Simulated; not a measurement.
Problem. The mean radii <r> (bohr) of the occupied orbitals of an atom or ion are listed with their occupations. Method: Dirac Kohn-Sham, LB94 model potential, spin-unpolarised, spherical densities, finite nucleus; Fermi nuclear charge, rms radius of each element as measured or else 0.836 A^(1/3) + 0.57 fm; computed with a radial shooting solver on a logarithmic mesh with Libxc functionals.

| orbital | occ. | <r> |
|---|---|---|
| 1s1/2 | 2 | 0.01343 |
| 2s1/2 | 2 | 0.05553 |
| 2p1/2 | 2 | 0.04483 |
| 2p3/2 | 4 | 0.05521 |
| 3s1/2 | 2 | 0.1446 |
| 3p1/2 | 2 | 0.1356 |
| 3p3/2 | 4 | 0.1542 |
| 3d3/2 | 4 | 0.1329 |
| 3d5/2 | 6 | 0.1384 |
| 4s1/2 | 2 | 0.3147 |
| 4p1/2 | 2 | 0.3125 |
| 4p3/2 | 4 | 0.3493 |
| 4d3/2 | 4 | 0.3455 |
| 4d5/2 | 6 | 0.3564 |
| 4f5/2 | 6 | 0.3440 |
| 4f7/2 | 8 | 0.3494 |
| 5s1/2 | 2 | 0.6514 |
| 5p1/2 | 2 | 0.6761 |
| 5p3/2 | 4 | 0.7569 |
| 5d3/2 | 4 | 0.8444 |
| 5d5/2 | 6 | 0.8726 |
| 6s1/2 | 2 | 1.430 |
| 6p1/2 | 2 | 1.596 |
| 6p3/2 | 4 | 1.840 |
| 5f5/2 | 4 | 1.350 |
| 7s1/2 | 1 | 3.527 |
| 6d3/2 | 1 | 2.705 |

Name the element and its charge. Open shells, if any, fill j = l - 1/2 first.

Solution. Z = 93, neptunium, charge +1: Np+ in [Rn] 5f4 6d1 7s1. The 1s radius gives Z: for a bare nucleus <r> = (2 gamma + 1)/(2Z) with gamma = sqrt(1 - (Z/c)^2), 0.01327 bohr for Z = 93, and screening makes it slightly larger (0.01343 here). The occupations add up to 92, and the charge is Z minus that.

Time and hardware: the calculation behind this needed 0.43 s of wall time on one thread (processor not recorded).
